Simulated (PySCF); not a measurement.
**Question.** Give a PBE0-D3(BJ)/def2-SVP geometry of `C(/B(C)C)=C\C=C\C`.

**Answer.** 
```xyz
21
C7H13B angstrom
C      4.3819    0.0814    0.4028
C      2.9826   -0.3813    0.2027
C      1.8761    0.3313    0.4846
C      0.5317   -0.1591    0.2718
C     -0.6071    0.5254    0.5377
B     -2.0387   -0.0228    0.2781
C     -2.2489   -1.4752   -0.3143
C     -3.2981    0.8671    0.5982
H      4.4215    1.0976    0.8208
H      4.9398    0.0770   -0.5492
H      4.9289   -0.5940    1.0826
H      2.8521   -1.3900   -0.2114
H      1.9784    1.3424    0.8987
H      0.4576   -1.1731   -0.1438
H     -0.4827    1.5365    0.9518
H     -3.3034   -1.7850   -0.3624
H     -1.6929   -2.2368    0.2582
H     -1.8445   -1.5188   -1.3417
H     -3.8908    0.3693    1.3885
H     -3.9738    0.9115   -0.2743
H     -3.0793    1.8929    0.9297
```

Orientation and origin are arbitrary. Atoms count from 1 in this order. The C–C distances run from 1.346 Å (C2=C3, drawn double) to 1.487 Å (C1–C2, drawn single), a spread of 0.141 Å. The 8 heavy atoms lie in one plane (0.011 Å rms). Of the pairs four or more bonds apart, C7···H14 is among the closest relative to their van der Waals radii: 2.73 Å, 94 % of the sum of Bondi's values. B6 (three-coordinate boron) is planar (angles 120.6°, 120.2° and 119.2°, sum 360.0°, 0.00 Å off the plane of its three neighbours).

Bonds between heavy atoms (Å): C1–C2 1.487, C2=C3 1.346, C3–C4 1.447, C4=C5 1.355, C5–B6 1.555, B6–C7 1.583, B6–C8 1.575.

Level of theory: PBE0-D3(BJ)/def2-SVP geometry optimisation, gas phase in PySCF 2.14.0.

Point group: near Cs, missed by 0.23 Å at most; the miss may be what the optimiser left on a soft mode. Not checked by PBE0-D3(BJ)/def2-SVP frequencies. One conformer, not necessarily the lowest (C2–C3–C4–C5 180°).

Time: 90 s wall; peak memory 0.75 GiB. Hardware: one thread, Arm Neoverse N1 (aarch64), no GPU, on a shared host. This is the geometry optimisation.
